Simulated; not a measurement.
Harmonic frequencies (cm⁻¹) at PBE0-D4/def2-TZVP from the program: 160, 451, 482, 585, 658, 2012.

(1) Which molecule is it?
A. `[Cl][AlH][Cl]`
B. `N#[C][AlH][Cl]`
C. `[OH][Al]([Cl])[Cl]`
D. `[OH][Al]([F])[F]`

Answers

(1) A.

Wall-clock times of runs on species here: PBE0-D4/def2-TZVP vibrational analysis (4 runs), 11 to 37 s each. They ran on 2 to 4 threads of various AMD EPYC and Arm Neoverse processors. Shared hosts; development build.
